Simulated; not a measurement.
Program: an electronic-structure code. Geometries: PBE0-D4/def2-TZVP. ΔE: electronic, gas phase. CCSD(T)/CBS is the MP2 limit (def2-TZVPP, def2-QZVPP) plus CCSD(T) − MP2 in def2-TZVPP, frozen cores. This one scheme is used for every species. Functionals use def2-TZVPP. B3LYP here is the variant with VWN-RPA as its local correlation; programs differ in this. For Ge outer-core shells are correlated without core-valence functions, which leaves a few kJ/mol of doubt a bond. Scalar relativity is left out up to krypton. Each species was taken in one conformer, which may not be the lowest.

`[CH3][GeH2][CH2]Cl` → `CCl` + `[CH3][GeH]`  (germylene formation by 1,1-elimination)

```json
{"level": "B3LYP-D4", "ΔE (kcal/mol)": "31.0"}
{"level": "ωB97X-V", "ΔE (kcal/mol)": "36.8"}
{"level": "PBE0", "ΔE (kcal/mol)": "34.4"}
{"level": "MP2/CBS(def2)", "ΔE (kcal/mol)": "39.4"}
```

Q: What does CCSD(T)/CBS give? (Estimate.)

A: The calculation gave: +35.6 kcal/mol. The listed levels differ from it by -4.6, 1.2, -1.2, 3.8 kcal/mol.

Largest T1 diagnostic among the species: 0.011.

The D4 term adds +3.6 kcal/mol with B3LYP and +2.0 kcal/mol with PBE0; it sums over pairs of atoms, weighted by their polarisabilities, and B3LYP, whose exchange is more repulsive, gets the larger term. From PBE to PBE0 (25 % exact exchange), in def2-TZVPP and without D4, ΔE moves by +2.7 kcal/mol. In def2-TZVPP, CCSD(T) changes the Hartree–Fock value by +9.1 kcal/mol (the triples alone add +1.3 kcal/mol) and MP2 changes it by +12.8 kcal/mol.

CCSD(T)/CBS has its own doubt, a few kJ/mol and more with outer-core shells, so smaller differences from it don't rank the levels.

Wall-clock times of runs on species here (5 to 11 atoms): PBE0-D4/def2-TZVPP single point (3 runs), 1.3 to 5.5 s each on 2 to 4 threads; wB97X-V/def2-TZVPP single point (3 runs), 3.8 to 9 s each on 2 to 4 threads; CCSD(T)/def2-TZVPP single point (3 runs), 3 s to 3.2 min each on 2 to 4 threads; MP2/def2-QZVPP single point, 38 s on 4 threads. They ran on AMD EPYC 7R13 or Arm Neoverse V1 (where recorded). Some hosts were shared, and the program was a development build.
